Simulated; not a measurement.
Reactions of CH7ClSSi2, SMILES `S[SiH2][SiH2]CCl`.

Program: an electronic-structure code. Geometries: PBE0-D4/def2-TZVP. ΔE: electronic, gas phase. CCSD(T)/CBS adds triple-zeta CCSD(T) − MP2 to the extrapolated MP2 energy (def2 sets, frozen cores). This one scheme is used for every species, atoms too. Functionals use def2-TZVPP. Open shells (•) are unrestricted, without spin–orbit coupling. Spin–orbit coupling would lower the free atoms: a little for C, Cl, S, Si. Elements past krypton have def2 core potentials. For Ge, Sn outer-core shells are correlated without core-valence functions, so the limit isn't a true one: a few kJ/mol of doubt a bond, and 10 to 20 or more in all where bonds break to atoms. Scalar relativity is left out up to krypton. Each species was taken in one conformer, which may not be the lowest.

| reaction | ωB97M-V (kcal/mol) | MP2/CBS(def2) (kcal/mol) | CCSD(T)/CBS(def2) (kcal/mol) |
| --- | --- | --- | --- |
| `S[SiH2][SiH2]CCl` + H₂ → `[SiH3][SiH2]CCl` + H₂S | 7.8 | 10.8 | 8.4 |
| `S[SiH2][SiH2]CCl` + `CS[SiH2][GeH3]` → `CS[SiH2][SiH2]S` + `ClC[SiH2][GeH3]` | -2.2 | -2.7 | -2.0 |
| `S[SiH2][SiH2]CCl` → `[SiH3]SC[SiH2]Cl` | -28.4 | -30.5 | -27.4 |
| `S[SiH2][SiH2]CCl` + CH₃NH₂ → `CN[SiH2]CCl` + `[SiH3]S` | -14.5 | -14.7 | -13.1 |
| `S[SiH2][SiH2]CCl` + `[Cl][SnH3]` → `S[SiH2]Cl` + `ClC[SiH2][SnH3]` | -9.8 | -11.1 | -9.3 |
| `S[SiH2][SiH2]CCl` → C• + Cl• + 7 H• + S• + 2 Si• | 899.4 | 900.4 | 897.4 |
| `S[SiH2][SiH2]CCl` + GeH₄ → `S[SiH2][SiH2][GeH3]` + `CCl` | -8.0 | -8.8 | -9.1 |
| `S[SiH2][SiH2]CCl` + `NB(O)F` → `OB(F)[SiH2]S` + `N[SiH2]CCl` | 14.2 | 14.4 | 14.8 |
| `S[SiH2][SiH2]CCl` → `S[SiH2]CCl` + `[SiH2]` | 52.5 | 58.2 | 54.7 |
| `S[SiH2][SiH2]CCl` + `C#CCC` → `C#C[SiH2]CCl` + `CC[SiH2]S` | -13.4 | -14.5 | -12.8 |

Largest T1 diagnostic: 0.014, for `[SiH2]`.

Wall-clock times of runs on species here (2 to 13 atoms): PBE0-D4/def2-TZVPP single point (25 runs), 0.05 to 10 s each; wB97M-V/def2-TZVPP single point (25 runs), 0.15 to 33 s each; PBE0-D4/def2-TZVP relaxation (25 runs), 0.15 s to 2.5 min each; CCSD(T)/def2-TZVPP single point (25 runs), 0.1 s to 15 min each. They ran on 2 to 4 threads of various AMD EPYC, Arm Neoverse and Intel Xeon processors (where recorded). Some hosts were shared with other jobs. The program was a development build.
